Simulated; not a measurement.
Consider the ligand exchange at the Si–C bond: `F/C=C(\[SiH3])S` + `[SiH3]OCS` → `[SiH3]OCS[SiH3]` + `F/C=C\S`.

Computed with an electronic-structure code on PBE0-D4/def2-TZVP structures; ΔE is electronic, products minus reactants. CBS: MP2 limit from def2 TZ/QZ plus the TZ coupled-cluster correction, frozen cores. Double bonds are as drawn, so ΔE can hold a change between cis and trans. DFT in def2-TZVPP. B3LYP here is the variant with VWN-RPA as its local correlation; programs differ in this. Each species was taken in one conformer, which may not be the lowest.

Task: Is it downhill or uphill in electronic energy at CCSD(T)/CBS, and by how much? (An estimate is asked.)

Result: The calculation gave: Downhill: ΔE = -0.63 eV.

Task: What do these levels give: r2SCAN-D4, PBE0-D4, B3LYP-D4, ωB97M-V, r2SCAN, PBE0, B3LYP, HF/def2-TZVPP, SCS-MP2/def2-TZVPP, CCSD/def2-TZVPP, MP2/def2-QZVPP, SCS-MP2/def2-QZVPP? (Estimate.)

Result: Computed: r2SCAN-D4 -0.66, PBE0-D4 -0.66, B3LYP-D4 -0.64, ωB97M-V -0.62, r2SCAN -0.65, PBE0 -0.65, B3LYP -0.62, HF/def2-TZVPP -0.65, SCS-MP2/def2-TZVPP -0.60, CCSD/def2-TZVPP -0.61, MP2/def2-QZVPP -0.64, SCS-MP2/def2-QZVPP -0.62 eV.

Largest T1 diagnostic among the species: 0.013.

Wall times of runs on species here (7 to 13 atoms): PBE0-D4/def2-TZVPP single point (4 runs), 1.9 to 2.7 s each; PBE0-D4/def2-TZVP vibrational analysis (3 runs), 62 s to 2.4 min each. They ran on 2 to 4 threads of Arm Neoverse V2 or Intel Xeon Platinum 8581C (where recorded). Some hosts were shared, so the times are rough. The program was a development build.
